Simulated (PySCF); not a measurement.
# AtPb and its ions

UHF-MP2; basis At cc-pVDZ-PP with ECP60, Pb cc-pVDZ-PP with ECP60; scalar-relativistic core potentials; PySCF 2.14. Neutral (UHF): doublet (π ↑), Re = 2.917 Å, ωe = 141 cm⁻¹, De = 2.40 eV.

AtPb⁺ (RHF): singlet (closed shell), Re = 2.781 Å, ωe = 176 cm⁻¹. The energies at the minima are -453.42147 hartree for AtPb and -453.18624 for AtPb⁺.

(1) Work out the adiabatic ionisation energy, without and with harmonic zero-point energies (1 hartree = 27.2114 eV, 1 eV = 8065.5 cm⁻¹), and the change of the bond length.

Correlated steps freeze 8 core orbitals. Correlated levels converge slowly with the basis: in double zeta they bind strong bonds too weakly, by up to about 1 eV, and carry superposition errors of some tenths. These are scalar-relativistic numbers at best; spin–orbit coupling would shift them, the dissociation energy most. States were picked by a PBE0 search and need not be the measured ground states.

Neutral and ion stand on different kinds of reference determinant, which adds to the error of the difference.

## Answers

(1) At MP2: 0.23523 hartree = 6.401 eV between the minima; the zero-point term (176.0 − 141.0)/2 cm⁻¹ = +0.002 eV makes it 6.403 eV. Re changes by -13.6 pm against the neutral. The electron leaves a π orbital, and the shorter bond of the ion fits an antibonding orbital, or a change in how ionic the bond is.
